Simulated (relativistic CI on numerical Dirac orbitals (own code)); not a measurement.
# U⁵⁺: 5d photoemission

Computed with this model: Dirac-Coulomb-Breit CI, KLI orbitals optimised for each configuration, QED by a radiative potential, valence Slater integrals scaled by 0.8, multiplet model of photoemission in the sudden approximation; configurations [Rn] 5f → [Xe] 4f14 5d9 5f 6s2 6p6; 300 K; Lorentzian 0.8 eV and Gaussian 0.6 eV FWHM. Energies are those of the free ion, without screening or charge transfer. The energies are binding energies and can lie tens of eV above those of solids. S is read from ⟨S²⟩ = S(S + 1).

Computed curve for free ion, scaled to 100 at the maximum (points under 2 are left out and the grid is thinned):

Energy (eV), Intensity and a bar:
```
    155.9        2.0 
    156.4        2.6 
    156.9        3.7 #
    157.4        5.9 #
    158.0       12.5 ###
    158.5       19.4 #####
    159.0       26.0 ########
    159.5       28.2 ########
    160.0       52.9 ################
    160.5       90.9 ############################
    161.0       84.8 ##########################
    161.5       97.9 ##############################
    162.1       72.4 ######################
    162.6       33.0 ##########
    163.1       19.3 #####
    163.6       15.9 ####
    164.1       11.2 ###
    164.6       11.0 ###
    165.1       13.3 ####
    165.6        9.0 ##
    166.2        6.0 #
    166.7        6.4 #
    167.2        9.1 ##
    167.7       17.9 #####
    168.2       45.0 #############
    168.7       63.9 ###################
    169.2       43.4 #############
    169.7       35.0 ##########
    170.3       32.4 #########
    170.8       36.5 ###########
    171.3       30.6 #########
    171.8       15.7 ####
    172.3        6.9 ##
    172.8        4.0 #
    173.3        2.7 
    183.3        2.0 
    183.9        6.4 #
    184.4       10.2 ###
    184.9        5.5 #
    185.4        2.1
```

The ground state has S = 0.50, and the centroid lies at 164.82 eV.
